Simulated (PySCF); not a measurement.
An unknown gives this computed stick spectrum. Computed with TDDFT B3LYP/def2-SVPD, vertical, gas phase, core orbitals frozen in the response (PySCF 2.14.0, density-fitted response routines). Geometries: GFN2-xTB, one conformer each.

| state | ν̃ (cm⁻¹) | f | main configurations (H = HOMO, L = LUMO) |
| --- | --- | --- | --- |
| S1 | 49670 | 0.073 | H→L (97%) |
| S2 | 52430 | 0.0069 | H→L+1 (82%) |
| S3 | 53180 | 0.0076 | H-1→L (85%) |
| S4 | 53990 | 0.028 | H→L+2 (91%) |
| S5 | 54290 | 0.021 | H-2→L (87%) |
| S6 | 55160 | 0.0037 | H-1→L+1 (74%), H→L+3 (17%) |
| S7 | 55660 | 0.018 | H→L+3 (69%), H-1→L+1 (18%) |
| S8 | 57050 | 0.030 | H-1→L+2 (44%), H-2→L+1 (32%), H→L+4 (13%) |

Triplets computed (Tamm–Dancoff): 5.34, 5.72, 6.36 eV.

Question: Which structure fits?
A. `COc1cn(C)nn1`
B. `COCP(C)CP`
C. `CC[P@@H](=O)CCP`
D. `COC(=O)PC1CC1`

Answer: C. Its S1, at 6.16 eV, is the highest among the candidates; the nearest of the others has S1 at 5.62 eV. S1 is HOMO→LUMO (97%). Löwdin shares by element: HOMO phosphorus 50% or more, oxygen 12%, carbon 11% or more, hydrogen 6% or more (atoms not listed hold the other 22%); LUMO phosphorus 21% or more, hydrogen 19% or more, carbon 14% or more (atoms not listed hold the other 45%). At the same level the other candidates give, for their lowest levels:
- `COC(=O)PC1CC1`: 5.16 eV (f 0.029); 6.17 eV (f 0.056); 6.27 eV (f 0.010); 6.46 eV (f 0.030); 6.58 eV (f 0.066); T1 4.46 eV; HOMO -6.79, LUMO -0.49 eV
- `COc1cn(C)nn1`: 5.61 eV (f 0.091); 5.65 eV (f 0.005); 5.90 eV (f 0.014); 6.40 eV (f 0.005); 6.89 eV (f 0.009); T1 4.03 eV; HOMO -6.40, LUMO -0.36 eV
- `COCP(C)CP`: 5.62 eV (f 0.015); 5.73 eV (f 0.020); 5.90 eV (f 0.032); 6.05 eV (f 0.037); 6.14 eV (f 0.065); T1 5.06 eV; HOMO -6.23, LUMO 0.26 eV

The values belong to the conformer `[CH3:1][CH2:2][P@@H:3](=[O:4])[CH2:5][CH2:6][PH2:7]`: C1–C2–P3–O4 177°, C2–P3–C5–C6 -170°, P3–C5–C6–P7 -54°, H–P7–C6–C5 -78°, H–P7–C6–C5 -171°.

Run times: 4 timed runs behind this (TDDFT B3LYP/def2-SVPD; inputs of 15 to 19 atoms) took 44 to 72 s of wall time each, on one thread of various Arm Neoverse and Intel Xeon processors (where recorded). Some hosts were shared, so the times are rough.
